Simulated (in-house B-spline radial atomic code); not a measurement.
Radial electron density of Hs3+, [Rn] (5f5/2)5 (5f7/2)8 (6d3/2)4 7s1 (8f7/2)1. Level of theory: Dirac-Hartree-Fock, average of the jj configuration, Fermi nucleus of rms radius 5.96664 fm; calculated with a B-spline radial code for spherical atoms.

Columns: r (bohr), 4πr²n(r) (electrons per bohr), bar.

```
0.000185    7.117 #
0.000241    10.37 ##
0.000312    14.67 ###
0.000406    20.56 ####
0.000527     28.3 ######
0.000684    38.41 ########
0.000889    51.42 ##########
 0.00115    67.39 ##############
  0.0015     87.3 ##################
 0.00195      110 ######################
 0.00253    134.3 ###########################
 0.00329      158 ################################
 0.00427    177.3 ####################################
 0.00554    187.8 ######################################
  0.0072    186.9 ######################################
 0.00935    175.7 ###################################
  0.0121    162.7 #################################
  0.0158      161 ################################
  0.0205    179.4 ####################################
  0.0266    207.1 ##########################################
  0.0346    216.5 ############################################
  0.0449    195.6 #######################################
  0.0583    178.8 ####################################
  0.0757    201.2 #########################################
  0.0983    218.4 ############################################
   0.128    177.4 ####################################
   0.166    148.7 ##############################
   0.215    168.6 ##################################
    0.28    140.2 ############################
   0.363     79.2 ################
   0.472    66.12 #############
   0.613    61.46 ############
   0.796     40.7 ########
    1.03    24.41 #####
    1.34    13.57 ###
    1.74    6.287 #
    2.27    2.369 
    2.94   0.6878 
    3.82   0.1013 
    4.96  0.03118 
    6.45  0.06611 
    8.37 0.0006351 
    10.9  0.09944 
    14.1   0.1121 
    18.3  0.01742 
    23.8 0.0003575 
    30.9 6.989e-07 
    40.2 6.825e-11
```

On this grid the curve has 6 maxima, near 0.00554, 0.0346, 0.0983, 0.215, 6.45, 14.1 bohr.

The 5f5/2 radial function P(r) = rR(r), positive near the nucleus, with its small component Q(r) (sign convention: Q ≈ (P' + κP/r)/2c):

| r (bohr) | P | Q |
| --- | --- | --- |
| 0.0158 | 0.002537 | 0.003192 |
| 0.0266 | 0.01375 | 0.01062 |
| 0.0449 | 0.06524 | 0.02922 |
| 0.0757 | 0.2397 | 0.05816 |
| 0.128 | 0.579 | 0.06696 |
| 0.215 | 0.6292 | 0.01895 |
| 0.363 | -0.3159 | -0.03447 |
| 0.613 | -1.244 | -0.02491 |
| 1.03 | -0.8418 | -0.003714 |
| 1.74 | -0.2018 | 0.0003181 |
| 2.94 | -0.01431 | 6.289e-05 |

Time and hardware: the calculation behind this took 2.1 s on one thread (processor not recorded).
